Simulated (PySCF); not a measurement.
The geometry has C5v symmetry (within 0.05 Å) and had no frequency check at the DFT level, so a distortion to lower symmetry isn't ruled out.

Excitations are Tamm–Dancoff values on a coarser integration grid.

**NB11H12 (charge 0, multiplicity 1)**

Calculation: ωB97X-D3(BJ)/def2-SVPD // PBE0-D3(BJ)/def2-SVP in PySCF.

```yaml
HOMO: -11.45 eV
dipole_moment: 4.62 D
LUMO: 0.80 eV
HOMO–LUMO gap: 12.25 eV
S1 excitation (TDA): 7.53 eV
S1 oscillator strength: 0.000
total_energy: -335.5908 Ha
cost: around 50 core-minutes (rough)
```

```xyz
24

N     -0.6825     1.0980     0.6180
B      0.5680     1.5255    -0.4474
B     -0.5256    -1.5741     0.4094
B      1.0380    -0.9290     0.9905
B     -1.0083     0.8753    -1.0329
B      0.8948     0.8146     1.1770
B     -0.4792    -0.2751     1.5951
B      0.8138    -1.3092    -0.7368
B     -0.8500    -0.8688    -1.2018
B      0.5132     0.2120    -1.6166
B      1.6801     0.1749    -0.2617
B     -1.6554    -0.2375     0.2294
H     -1.1682     1.8793     1.0577
H      0.7343     2.7043    -0.5581
H     -0.9431    -2.6493     0.7394
H      1.7494    -1.5386     1.7399
H     -1.7767     1.6686    -1.4909
H      1.2549     1.5720     2.0292
H     -0.9339    -0.1638     2.6953
H      1.3853    -2.2284    -1.2542
H     -1.5017    -1.4350    -2.0349
H      0.8457     0.4262    -2.7492
H      2.8549     0.3621    -0.4162
H     -2.8076    -0.1040     0.5197
```
